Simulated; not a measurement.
Question: The einsteinium ion Es40+, configuration [Kr] 4d10 4f13. Calculated with a radial shooting solver on a logarithmic mesh with Libxc functionals: Dirac Kohn-Sham, PBE, spin-unpolarised, spherical densities, point nucleus; open shells are shared between the two j in proportion to 2j + 1. Some entries of the table are withheld. Estimate them.

orbital     occ.  eigenvalue (eV)  <r^2> (bohr^2)
1s1/2          2        -140441.1       0.0002104
2s1/2          2        -28147.11        0.003060
2p1/2          2        -27241.90             (1)
2p3/2          4        -21677.65             (2)
3s1/2          2        -8299.205         0.01981
3p1/2          2        -7891.860         0.01766
3p3/2          4        -6577.986         0.02362
3d3/2          4        -5960.912         0.01753
3d5/2          6        -5706.134         0.01908
4s1/2          2        -3170.478         0.08819
4p1/2          2        -2983.201         0.08682
4p3/2          4        -2613.677          0.1102
4d3/2          4        -2324.724          0.1056
4d5/2          6        -2256.985          0.1123
4f5/2    5.57143        -1880.781         0.09721
4f7/2    7.42857        -1861.203          0.1000
5s1/2          0              (3)          0.3022
5p1/2          0        -1529.928          0.3108
5p3/2          0        -1399.506          0.3711

Answer: 
(1) 2p1/2 <r^2> (bohr^2): 0.002073
(2) 2p3/2 <r^2> (bohr^2): 0.003229
(3) 5s1/2 eigenvalue (eV): -1614.078

Run time: the calculation behind this took 0.15 s of wall time on one thread (processor not recorded).
